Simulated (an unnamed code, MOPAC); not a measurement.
Molecule: CH$_{2}$NO, net charge 0, doublet state. SMILES: [NH]C=O
Geometry: optimised at B3LYP-D3(BJ)/def2-TZVP (unnamed code).

Wanted: vertical ionisation energy to the triplet, in eV. Set-up: spin-orbit terms left out; each state is the SCF solution reached for its charge and spin; six Cartesian d functions in 6-31G* and its kin unless marked 5d; UHF or UKS for open shells; dispersion terms only where a functional's name holds one; non-relativistic; frozen cores in correlated levels. Basis-set limits of correlation are two-point, X^-3; Hartree-Fock from the larger set. The bracket is a focal-point correction in the basis named. Ab initio and DFT rows: single points at B3LYP-D3(BJ) geometries (unnamed code). Semi-empirical rows: differences of heats of formation at the shared geometry for vertical values. A UHF reference is markedly spin-contaminated in at least one set, which strains HF and MP2.

```csv
species,coefficient,"E at HF/6-31G* (unnamed code), Eh","E at PBE/def2-TZVPD (unnamed code), Eh","heat of formation at AM1 (MOPAC), kcal/mol"
"charge 1, triplet",+1,-167.93829,-168.69884,252.49
"charge 0, doublet",-1,-168.28558,-169.08826,10.07
```

Coupled cluster (unnamed code) is a level with limits of its own, used here on species with T1 under 0.025 (0.045 for open shells) and stable references: RI-MP2/CBS(aug-cc-pVTZ,aug-cc-pVQZ)+[CCSD(T)-MP2]/aug-cc-pVTZ. Value to compare with, RI-MP2/CBS(aug-cc-pVTZ,aug-cc-pVQZ)+[CCSD(T)-MP2]/aug-cc-pVTZ (unnamed code): 11.01 eV. 1 Eh = 27.2114 eV and 1 eV = 23.0605 kcal/mol.

Compute it at each level from the table, and compare with RI-MP2/CBS(aug-cc-pVTZ,aug-cc-pVQZ)+[CCSD(T)-MP2]/aug-cc-pVTZ (unnamed code).


- HF/6-31G*: the sum of coefficient times E is 0.34729 Eh, or 9.450 eV. Result: 9.45 eV. Its difference against RI-MP2/CBS(aug-cc-pVTZ,aug-cc-pVQZ)+[CCSD(T)-MP2]/aug-cc-pVTZ (unnamed code) is -1.56 eV.
- PBE/def2-TZVPD: the sum of coefficient times E is 0.38942 Eh, or 10.597 eV. Result: 10.60 eV. Its difference against RI-MP2/CBS(aug-cc-pVTZ,aug-cc-pVQZ)+[CCSD(T)-MP2]/aug-cc-pVTZ (unnamed code) is -0.41 eV.
- AM1: the sum of coefficient times heat of formation is 242.42 kcal/mol, or 10.51 eV. Its difference against RI-MP2/CBS(aug-cc-pVTZ,aug-cc-pVQZ)+[CCSD(T)-MP2]/aug-cc-pVTZ (unnamed code) is -0.50 eV.
